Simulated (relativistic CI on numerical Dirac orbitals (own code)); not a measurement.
Inner-shell lines of Rf LXIX

Method of calculation: Dirac-Coulomb-Breit CI, orbitals from a KLI potential per configuration, a model potential for QED, unscaled Slater integrals (own radial code, finite nucleus).

CI space (outside the closed core 1s2 2s2 3s2 3p6 3d10 4s2 4p6): 2p6, 2p5 4d, 2p5 5s, 2p5 5d. Levels of other configurations are missing.

The table holds the strongest lines. The upper levels have an inner-shell vacancy. Auger decay, open to those above the ionisation limit, is not computed, and radiative decays to configurations outside the model are missing too. Absolute energies can be off by a few tenths of a per cent, so close lines can change order. LS names give the leading component, which can be well under half, for lower levels too. Brackets number the levels in order of energy.

```json
{"E (eV)": "22362.5", "Upper": "2p5 4d 3P°_1 [4]", "Lower": "2p6 1S_0 [1]", "A (s⁻¹)": "1.87e+14", "gA (s⁻¹)": "5.61e+14"}
{"E (eV)": "22494.1", "Upper": "2p5 4d 1P°_1 [9]", "Lower": "2p6 1S_0 [1]", "A (s⁻¹)": "2.68e+15", "gA (s⁻¹)": "8.05e+15"}
{"E (eV)": "23774.1", "Upper": "2p5 5s 1P°_1 [11]", "Lower": "2p6 1S_0 [1]", "A (s⁻¹)": "9.62e+13", "gA (s⁻¹)": "2.89e+14"}
{"E (eV)": "24279.8", "Upper": "2p5 5d 3P°_1 [14]", "Lower": "2p6 1S_0 [1]", "A (s⁻¹)": "8.35e+13", "gA (s⁻¹)": "2.50e+14"}
{"E (eV)": "24340.8", "Upper": "2p5 5d 1P°_1 [19]", "Lower": "2p6 1S_0 [1]", "A (s⁻¹)": "1.22e+15", "gA (s⁻¹)": "3.65e+15"}
{"E (eV)": "29488.2", "Upper": "2p5 4d 3D°_1 [21]", "Lower": "2p6 1S_0 [1]", "A (s⁻¹)": "2.06e+15", "gA (s⁻¹)": "6.17e+15"}
{"E (eV)": "30892.7", "Upper": "2p5 5s 3P°_1 [25]", "Lower": "2p6 1S_0 [1]", "A (s⁻¹)": "2.77e+13", "gA (s⁻¹)": "8.32e+13"}
{"E (eV)": "31403.2", "Upper": "2p5 5d 3D°_1 [27]", "Lower": "2p6 1S_0 [1]", "A (s⁻¹)": "9.50e+14", "gA (s⁻¹)": "2.85e+15"}
```

Run time: the run behind this needed 0.21 s of wall time on one thread (processor not recorded).
